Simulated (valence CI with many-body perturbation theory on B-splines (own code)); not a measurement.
Values are calculated unless marked as measured or tabulated.
# Ds⁶¹⁺: magnetic and hyperfine properties of the levels

Method: valence CI with perturbative core correlation (CI+MBPT): three valence electrons over a frozen Dirac-Fock core [Kr] 4d10, a basis of 7 s, 7 p, 7 d, 7 f, 4 g, 2 h functions for each j, with the one-electron correlation potential Σ1 (screened to all orders), the two-electron term Σ2, the three-electron term Σ3, Breit, model QED; selected single and double excitations, second order for the rest, scaled by the run's own slope (own B-spline code, finite nucleus).

No measured spectrum was set against this ion. As an estimate, large intervals hold to a few tenths of a per cent, small ones and those within an open d or f shell to about a per cent. The list stops below the first excitations out of the core. Only levels of the ground parity were solved; by the run's estimate the other parity begins above the list, which can be wrong where configurations are misplaced. The start configuration was taken from a lighter ion of the sequence.

A/g_I is the dipole constant over the nuclear g factor μ/I (μ in nuclear magnetons, uniformly magnetised nucleus), B/Q the quadrupole constant per barn. Both hold the static response of the core; the bare values leave it out. Large factors of s and p1/2 electrons are usually good to 5 to 10 %; those of open d and f shells near neutrality can be off by tens of per cent, and small factors of p3/2, d and f electrons come from cancelling terms and can be off by a factor of two or in sign, in half-filled shells by more. B is blank for J = 1/2, where it vanishes, and for nearly pure S terms. Energies count from the lowest level.

Levels are named by their leading jj configuration (3d3/2^4 stands for four electrons in 3d with j = 3/2), which in mixed levels can hold well under half, so a name can repeat and another be missing. Letters in brackets count levels of one name in rising energy.

| Level | E (cm⁻¹) | g | A/g_I (MHz) | A/g_I bare | B/Q (MHz/b) | B/Q bare |
| --- | --- | --- | --- | --- | --- | --- |
| (4f5/2^3) J=9/2 | 0 | 0.820 | 27600 | 27300 | 2210 | 2010 |
| (4f5/2^3) J=3/2 | 79944 | 0.814 | 27800 | 27400 | -1160 | -1050 |
| (4f5/2^3) J=5/2 | 132680 | 0.814 | 27700 | 27300 | 1400 | 1280 |
| (4f5/2^2 4f7/2) J=11/2 [a] | 308240 | 0.975 | 20500 | 21000 | 9160 | 8040 |
| (4f5/2^2 4f7/2) J=9/2 [a] | 347940 | 0.984 | 20600 | 21200 | -8640 | -7820 |
| (4f5/2^2 4f7/2) J=13/2 | 378550 | 0.987 | 20400 | 21000 | 33200 | 29600 |
| (4f5/2^2 4f7/2) J=5/2 [a] | 380110 | 0.999 | 19200 | 19700 | -18600 | -16800 |
| (4f5/2^2 4f7/2) J=3/2 [a] | 383270 | 1.231 | 9520 | 11400 | -11300 | -10400 |
| (4f5/2^2 4f7/2) J=7/2 [a] | 383500 | 0.978 | 20800 | 21400 | -21300 | -19200 |
| (4f5/2^2 4f7/2) J=15/2 | 414170 | 1.001 | 20100 | 20800 | 56300 | 50200 |
| (4f5/2^2 4f7/2) J=7/2 [b] | 422130 | 1.063 | 16200 | 17100 | 8870 | 7670 |
| (4f5/2^2 4f7/2) J=5/2 [b] | 442560 | 1.071 | 16600 | 17700 | 21600 | 19600 |
| (4f5/2^2 4f7/2) J=1/2 | 443070 | 0.211 | 59500 | 56800 |  |  |
| (4f5/2^2 4f7/2) J=3/2 [b] | 443900 | 1.030 | 18900 | 19800 | 7060 | 6510 |
| (4f5/2^2 4f7/2) J=11/2 [b] | 445890 | 1.026 | 18500 | 19200 | 21800 | 19000 |
| (4f5/2^2 4f7/2) J=9/2 [b] | 479490 | 1.046 | 17400 | 18300 | 25200 | 22300 |
| (4f5/2^2 4f7/2) J=7/2 [c] | 604310 | 1.177 | 12200 | 13800 | 53000 | 47300 |
| (4f5/2 4f7/2^2) J=13/2 [a] | 646310 | 1.056 | 16400 | 17200 | 19500 | 17200 |
| (4f5/2 4f7/2^2) J=9/2 [a] | 689220 | 1.065 | 16800 | 17800 | -13700 | -12200 |
| (4f5/2 4f7/2^2) J=15/2 | 699740 | 1.070 | 16300 | 17200 | 38600 | 34200 |
| (4f5/2 4f7/2^2) J=11/2 [a] | 701080 | 1.096 | 14600 | 15600 | 2870 | 2160 |
| (4f5/2 4f7/2^2) J=7/2 [a] | 704030 | 1.071 | 15800 | 16700 | -20800 | -18600 |
| (4f5/2 4f7/2^2) J=3/2 [a] | 715620 | 1.293 | 4750 | 6580 | -3780 | -3220 |
| (4f5/2 4f7/2^2) J=5/2 [a] | 739970 | 1.163 | 11900 | 13300 | -22800 | -20500 |
| (4f5/2 4f7/2^2) J=9/2 [b] | 740380 | 1.111 | 13600 | 14600 | 13200 | 11600 |
| (4f5/2 4f7/2^2) J=1/2 | 760170 | 0.430 | 46700 | 44700 |  |  |
| (4f5/2 4f7/2^2) J=11/2 [b] | 761410 | 1.071 | 16600 | 17700 | 7080 | 6280 |
| (4f5/2 4f7/2^2) J=13/2 [b] | 765290 | 1.044 | 17600 | 18500 | 27400 | 24700 |
| (4f5/2 4f7/2^2) J=17/2 | 774070 | 1.048 | 17200 | 18000 | 72300 | 64600 |
| (4f5/2 4f7/2^2) J=3/2 [b] | 783460 | 0.995 | 19800 | 20400 | 18400 | 16300 |
| (4f5/2 4f7/2^2) J=5/2 [b] | 796880 | 0.962 | 22200 | 22800 | -1690 | -1270 |
| (4f5/2 4f7/2^2) J=7/2 [b] | 813260 | 1.209 | 7600 | 8820 | 47400 | 42300 |
| (4f5/2 4f7/2^2) J=9/2 [c] | 844270 | 1.053 | 17700 | 18700 | 12800 | 11700 |
| (4f5/2 4f7/2^2) J=7/2 [c] | 874280 | 1.032 | 19200 | 20200 | 14500 | 13000 |
| (4f5/2 4f7/2^2) J=5/2 [c] | 969630 | 0.949 | 23600 | 24300 | 46400 | 41500 |
| (4f7/2^3) J=15/2 | 1004600 | 1.106 | 13600 | 14600 | 30400 | 27000 |
| (4f7/2^3) J=9/2 | 1042800 | 1.121 | 13300 | 14400 | -15100 | -13300 |
| (4f7/2^3) J=11/2 | 1070200 | 1.122 | 13300 | 14400 | 5310 | 4750 |
| (4f7/2^3) J=3/2 | 1076200 | 1.109 | 13500 | 14500 | -22000 | -19500 |
| (4f7/2^3) J=5/2 | 1162500 | 1.054 | 15300 | 15900 | 37800 | 33500 |

The calculation behind this took 54 s (wall time) on one thread of Intel Xeon at 2.3 GHz. The host was shared, so the time is rough.
